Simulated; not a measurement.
Cm XVII, 80 electrons, occupied as [Hg].

All-electron calculation, scalar-relativistic Kohn-Sham, r2SCAN, spin-polarised, spherical densities, finite nucleus; meta-GGA in the generalised Kohn-Sham scheme; Fermi nuclear charge, rms radius 5.8153 fm. Program: a radial shooting solver on a logarithmic mesh with Libxc functionals.

Energy parts (eV):
total: -847135.90
kinetic: 1014209.50
electron-nucleus: -2135743.07
Hartree: 287957.44
exchange-correlation: -13559.77

Orbitals (lengths in bohr, moments of r in powers of bohr; r(max) is where P^2 peaks; r(90%) holds 90 % of the orbital's charge):
| orbital | occ. | eigenvalue (eV) | r(90%) | r(max) | <r^4> |
|---|---|---|---|---|---|
| 1s | 2 | -129149.6 | 0.0238 | 0.007508 | 1.558e-07 |
| 2s | 2 | -24839.98 | 0.0841 | 0.04517 | 0.00002087 |
| 2p | 6 | -20379.50 | 0.0830 | 0.03909 | 0.00001987 |
| 3s | 2 | -6605.566 | 0.204 | 0.1282 | 0.0007325 |
| 3p | 6 | -5375.728 | 0.215 | 0.1320 | 0.0009038 |
| 3d | 10 | -4373.366 | 0.203 | 0.1083 | 0.0007034 |
| 4s | 2 | -1959.930 | 0.426 | 0.2847 | 0.01440 |
| 4p | 6 | -1556.968 | 0.466 | 0.3060 | 0.02033 |
| 4d | 10 | -1173.237 | 0.493 | 0.3086 | 0.02516 |
| 4f | 14 | -776.8506 | 0.501 | 0.2661 | 0.02665 |
| 5s | 2 | -672.4066 | 0.853 | 0.5831 | 0.2343 |
| 5p | 6 | -542.1742 | 0.956 | 0.6460 | 0.3666 |
| 5d | 10 | -407.6381 | 1.09 | 0.7143 | 0.6075 |
| 6s | 2 | -306.5061 | 1.58 | 1.125 | 2.787 |

The highest occupied level is 6s at -306.51 eV. The density falls to 0.001 e/bohr^3 at r = 2.15 bohr. For comparison, the ionisation energy in NIST's Atomic Spectra Database is 311 eV (theoretical). In exact Kohn-Sham theory the highest level is minus the ionisation energy, but local and semilocal functionals leave it too shallow, through self-interaction and a potential that decays too fast; potentials with the right tail come closer. Summed over all electrons, <r^2> = 17.64 bohr^2, which gives a Langevin (diamagnetic) susceptibility term of -14 x 10^-6 cm^3/mol. The electron density at the nucleus is 9.65e+06 e/bohr^3 (large components only).

Beside tabulated values, note that scalar-relativistic runs lack spin-orbit coupling.

Cost: the calculation behind this took 0.26 s of wall time on one thread (processor not recorded).
